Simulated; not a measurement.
The numbers below are computed, except where a source is named.
The bohrium ion Bh3+, 104 electrons, occupied as [Hg] 5f14 6p5 6d5 (not the ground configuration). Level of theory: scalar-relativistic Kohn-Sham, LDA (Slater exchange, Perdew-Zunger correlation), spin-polarised, spherical densities, finite nucleus; open shells are filled with parallel spins first (spin-orbit coupling, left out, can overturn this in heavy ions); Fermi nuclear charge, rms radius 5.97 fm (estimated from 0.836 A^(1/3) + 0.57 fm) (a radial shooting solver on a logarithmic mesh with Libxc functionals).

Normalised radial functions P(r) = r R(r), r in bohr:

```
   r/bohr * 6d down (the largest magnitude, 0.828, reaches the edge; | marks zero)
 0.001815                             *
 0.002864                             *
 0.004483                             *
 0.007073                             *
  0.01107                             *
  0.01733                             |*
  0.02734                             | *
  0.04279                             |    *
  0.06751                             |     *
   0.1057                             |  *
   0.1667                       *     |
   0.2609                      *      |
   0.4084                             |        *
   0.6444                             |        *
    1.009              *              |
    1.591  *                          |
    2.491           *                 |
    3.929                        *    |
     6.15                             *
```

6d down (empty): eigenvalue -30.083 eV, 3 radial nodes at r = 0.126, 0.324, 0.780 bohr, <r> = 1.88 bohr, 90 % of the charge inside 2.80 bohr.

The run behind this took 0.47 s (wall time) on one thread (processor not recorded).
